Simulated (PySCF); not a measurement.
Species: C6H8NP.
Atom-mapped SMILES: `[CH3:1][c:2]1[cH:3][n:4][p:5][c:6]([CH3:7])[cH:8]1` (hydrogens: H9, H10, H11 on C1; H12 on C3; H13, H14, H15 on C7; H16 on C8)

The closed-shell ground state was solved at several levels (PySCF, density fitting, gas phase, non-relativistic). Isolated species at its PBE0-D3(BJ)/def2-SVP geometry, gas phase.

```csv
level,basis functions,total energy (Eh),HOMO (eV),LUMO (eV),gap (eV),dipole (D)
BHandHLYP/pcSseg-1,183,-629.3102,-7.66,-0.69,6.97,3.66
OPBE/pcSseg-1,183,-629.3469,-5.58,-2.40,3.18,3.62
LC-wPBE/pcSseg-1,183,-629.1889,-9.31,0.31,9.62,3.69
HF/pcSseg-1,183,-626.9639,-8.60,1.65,10.25,3.83
CAM-B3LYP/pcSseg-1,183,-629.3497,-8.08,-0.58,7.50,3.59
```

(1) What might LDA/pcSseg-1 (183 basis functions) give for the same quantities?

(2) Over all these levels, which gives the widest orbital gap and which the narrowest?

(3) In the pcSseg-1 basis, how does the gap go with the fixed share of exact exchange?

(4) How far do the dipole and the HOMO energy spread over the levels?

Answers

(1) Total energy -625.6651 Eh, HOMO -5.69 eV, LUMO -2.63 eV, gap 3.06 eV, dipole 3.67 D.

(2) HF/pcSseg-1 (Hartree–Fock, all exact exchange) has the widest, 10.25 eV, and LDA/pcSseg-1 (LDA) the narrowest, 3.06 eV. From the narrowest to the widest the HOMO moves by -2.91 eV and the LUMO by +4.28 eV.

(3) LDA (0 %) 3.06 eV; OPBE (0 %) 3.18 eV; BHandHLYP (50 %) 6.97 eV; HF (100 %) 10.25 eV. Each rise in the share widens the gap here.

(4) The dipole runs from 3.59 to 3.83 D (mean 3.68 D) and the HOMO from -9.31 to -5.58 eV.

Wall times with 16 atoms in the input: HF/pcSseg-1 NMR shielding, 16 s; BHandHLYP/pcSseg-1 NMR shielding, 30 s; LDA/pcSseg-1 NMR shielding, 35 s; OPBE/pcSseg-1 NMR shielding, 46 s; CAM-B3LYP/pcSseg-1 NMR shielding, 47 s; LC-wPBE/pcSseg-1 NMR shielding, 53 s. They ran on one thread (processor not recorded). This isn't a like-for-like benchmark.
